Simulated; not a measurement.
The astatine ion At4+, 81 electrons, occupied as [Hg] 6p1 (the NIST ground configuration).

Method: Dirac Kohn-Sham, PBE, spin-unpolarised, spherical densities, finite nucleus; open shells fill j = l - 1/2 first; Fermi nuclear charge, rms radius 5.5391 fm; computed with a radial shooting solver on a logarithmic mesh with Libxc functionals.

Energy parts (hartree):
total: -22916.1555
kinetic: 27017.4284
electron-nucleus: -58150.7562
Hartree: 8631.4729
exchange-correlation: -414.3006

Orbitals (lengths in bohr, moments of r in powers of bohr; r(max) is where P^2 peaks):
orbital  occ.  eigenvalue (hartree)    r(max)      <r^2>  small-component weight
1s1/2       2             -3517.411  0.009301  0.0003254                1.06e-01
2s1/2       2             -638.3827   0.05456   0.004856                2.46e-02
2p1/2       2             -614.3018   0.03964   0.003395                2.48e-02
2p3/2       4             -518.7635   0.04771   0.004571                2.15e-02
3s1/2       2             -156.9011    0.1536    0.03142                8.34e-03
3p1/2       2             -145.9168    0.1428    0.02844                8.30e-03
3p3/2       4             -124.3800    0.1590    0.03470                7.36e-03
3d3/2       4             -106.3768    0.1231    0.02633                7.25e-03
3d5/2       6             -101.8473    0.1275    0.02801                7.00e-03
4s1/2       2             -38.12442    0.3440     0.1490                2.92e-03
4p1/2       2             -33.28989    0.3409     0.1503                2.82e-03
4p3/2       4             -27.91129    0.3733     0.1802                2.46e-03
4d3/2       4             -20.04560    0.3632     0.1846                2.26e-03
4d5/2       6             -19.04234    0.3728     0.1947                2.17e-03
4f5/2       6              -8.79351    0.3254     0.2043                1.81e-03
4f7/2       8              -8.55474    0.3298     0.2100                1.78e-03
5s1/2       2              -8.35295    0.7372     0.6972                8.36e-04
5p1/2       2              -6.62302    0.7675     0.7828                7.47e-04
5p3/2       4              -5.52551    0.8417     0.9498                6.31e-04
5d3/2       4              -3.05261    0.9484      1.358                4.48e-04
5d5/2       6              -2.90605    0.9758      1.444                4.24e-04
6s1/2       2              -2.10909     1.663      3.671                1.81e-04
6p1/2       1              -1.65897     1.848      4.652                1.43e-04
6p3/2       0              -1.48868     2.033      5.570                1.21e-04
6d3/2       0              -0.93906     2.679      9.693                7.42e-05
6d5/2       0              -0.91973     2.747      10.10                7.22e-05
7s1/2       0              -0.89363     3.545      14.78                5.84e-05
5f5/2       0              -0.81839     1.828      6.384                9.91e-05
5f7/2       0              -0.81192     1.862      6.541                9.60e-05

The highest occupied level is 6p1/2 at -45.143 eV. The density falls to 0.001 e/bohr^3 at r = 3.41 bohr.

Run time: the calculation behind this took 0.23 s of wall time on one thread (processor not recorded).
